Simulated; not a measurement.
Reactions of C2H7InO, SMILES `[CH3][In]([CH3])[OH]`.

Gas-phase electronic energies from the program, PBE0-D4/def2-TZVP geometries. CBS: MP2 limit from def2 TZ/QZ plus the TZ coupled-cluster correction, frozen cores. This one scheme is used for every species, atoms too. No spin–orbit coupling; open shells (•) take unrestricted orbitals. Spin–orbit coupling would lower the free atoms: a little for C, O; strongly for In. def2 core potentials past Kr. Bonds to In are less sure, by a few kJ/mol each and by 10 to 20 or more in all where they break to atoms, as the def2 sets lack core-valence functions. Each species was taken in one conformer, which may not be the lowest.

**Question.** Order these by ΔE at CCSD(T)/CBS, lowest first. (An estimate is asked.)
A. `[CH3][In]([CH3])[OH]` + H₂O → `[CH3][In]([OH])[OH]` + CH₄
B. `[CH3][In]([CH3])[OH]` → `CC[O][InH2]`
C. `[CH3][In]([CH3])[OH]` + `CC(C)C` → `[CH3][In]([CH3])[C](C)(C)C` + H₂O
D. `[CH3][In]([CH3])[OH]` + `[NH2][AlH][SiH3]` → `[CH3][InH][CH3]` + `[NH2][AlH][SiH2]O`
E. `[CH3][In]([CH3])[OH]` → 2 C• + 7 H• + In• + O•
F. `[CH3][In]([CH3])[OH]` → `[CH3]`• + `[CH3][In][OH]`•
G. `[CH3][In]([CH3])[OH]` + CH₄ → `[CH3][In]([CH3])[CH3]` + H₂O
H. `[CH3][In]([CH3])[OH]` → `C[CH2][InH][OH]`

**Answer.** A (-13.4 kcal/mol), D (-2.7 kcal/mol), H (+11.0 kcal/mol), G (+18.0 kcal/mol), C (+20.1 kcal/mol), B (+26.7 kcal/mol), F (+67.3 kcal/mol), E (+909.6 kcal/mol).

Largest T1 diagnostic: 0.019, for `[CH3][In][OH]`•.

Wall times of runs on species here (3 to 22 atoms): PBE0-D4/def2-TZVP relaxation (14 runs), 0.8 to 68 s each on 2 to 4 threads, plus one NVIDIA H100 GPU for one of the runs; PBE0-D4/def2-TZVP vibrational analysis (13 runs), 0.8 s to 6 min each on 2 to 4 threads. They ran on various AMD EPYC, Arm Neoverse and Intel Xeon processors (where recorded). Some hosts and some GPUs were shared with other jobs. The program was a development build.
